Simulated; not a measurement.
Reactions of C4H12N2, SMILES `CCC(N)CN`.

Computed with an electronic-structure code on PBE0-D4/def2-TZVP structures; ΔE is electronic, products minus reactants. CCSD(T)/CBS is the MP2 limit (def2-TZVPP, def2-QZVPP) plus CCSD(T) − MP2 in def2-TZVPP, frozen cores. This one scheme is used for every species, atoms too. Functionals use def2-TZVPP. Open shells (•) are unrestricted, without spin–orbit coupling. Spin–orbit coupling would lower the free atoms: a little for C. Elements past krypton have def2 core potentials. For Sb outer-core shells are correlated without core-valence functions, so the limit isn't a true one: a few kJ/mol of doubt a bond, and 10 to 20 or more in all where bonds break to atoms. One conformer a species, not always the lowest.

```tsv
reaction	r2SCAN-D4 (eV)	CCSD(T)/CBS(def2) (eV)
`CCC(N)CN` + `[SiH3][SbH2]` → `CC[SiH2][SbH2]` + `NCCN`	-0.21	-0.22
`CCC(N)CN` → 4 C• + 12 H• + 2 N•	70.81	70.94
`CCC(N)CN` + H–F → `CCC(N)F` + CH₃NH₂	-0.07	0.13
`CCC(N)CN` + H₂ → `CCCCN` + NH₃	-0.82	-0.85
`CCC(N)CN` + H₂ → `CCCN` + CH₃NH₂	-0.41	-0.40
`CCC(N)CN` + H₂ → `CC(N)CN` + CH₄	-0.76	-0.73
`CCC(N)CN` + H₂ → `CCC(C)N` + NH₃	-0.96	-0.98
`CCC(N)CN` + `CCl` → `CCCl` + `CC(N)CN`	-0.15	-0.13
`CCC(N)CN` + `BCC(O)=S` → `CBCC(O)=S` + `CC(N)CN`	-0.68	-0.61
`CCC(N)CN` → `[CH2]` (triplet) + `CC(N)CN`	4.23	4.48
```

Largest T1 diagnostic: 0.016, for `BCC(O)=S`.

Wall-clock times of runs on species here: CCSD(T)/def2-TZVPP single point (19 runs), 0.1 s to 16 min each. They ran on 2 to 4 threads of various AMD EPYC, Arm Neoverse and Intel Xeon processors (where recorded), plus one NVIDIA H100 GPU for one of the runs. Some shared hosts and GPUs; development build.
